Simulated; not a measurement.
All-electron atom: neutral roentgenium in [Rn] 5f14 6d8 7p3 (a chosen configuration; the ground configuration is not known). Calculated with a radial shooting solver on a logarithmic mesh with Libxc functionals: scalar-relativistic Kohn-Sham, r2SCAN, spin-unpolarised, spherical densities, finite nucleus; meta-GGA in the generalised Kohn-Sham scheme; Fermi nuclear charge, rms radius 6.05 fm (estimated from 0.836 A^(1/3) + 0.57 fm).

Unscreened Slater integrals over Kohn-Sham orbitals (cm^-1).

F0(7p,7p): 53909
F2(7p,7p): 28890
F0(7p,6d): 66705
F2(7p,6d): 21770
G1(7p,6d): 10429
G3(7p,6d): 8031.5
F0(7p,6p): 68929
F2(7p,6p): 14656
G0(7p,6p): 2150.4
G2(7p,6p): 2985.7
F0(7p,5f): 70792
F2(7p,5f): 8410.9
G2(7p,5f): 1793.4
G4(7p,5f): 1631.0
F0(6d,6d): 116810
F2(6d,6d): 61988
F4(6d,6d): 41508
F0(6d,6p): 134250
F2(6d,6p): 65931
G1(6d,6p): 74068
G3(6d,6p): 46709
F0(6d,5f): 146510
F2(6d,5f): 43727
F4(6d,5f): 21795
G1(6d,5f): 14784
G3(6d,5f): 13380
G5(6d,5f): 10828
F0(6p,6p): 165640
F2(6p,6p): 90858
F0(6p,5f): 194210
F2(6p,5f): 78582
G2(6p,5f): 37741
G4(6p,5f): 30139
F0(5f,5f): 271670
F2(5f,5f): 138540
F4(5f,5f): 92430
F6(5f,5f): 68722

Derived for the open shells (J is the average intra-shell exchange parameter used in DFT+U). 6d: Racah B = F2/49 - 5 F4/441 = 794.4 cm^-1, C = 35 F4/441 = 3294 cm^-1, C/B = 4.15, F4/F2 = 0.670, J = (F2 + F4)/14 = 7393 cm^-1. 7p: J = F2/5 = 5778 cm^-1.

Run time: the run behind this needed 0.2 s of wall time on one thread (processor not recorded).
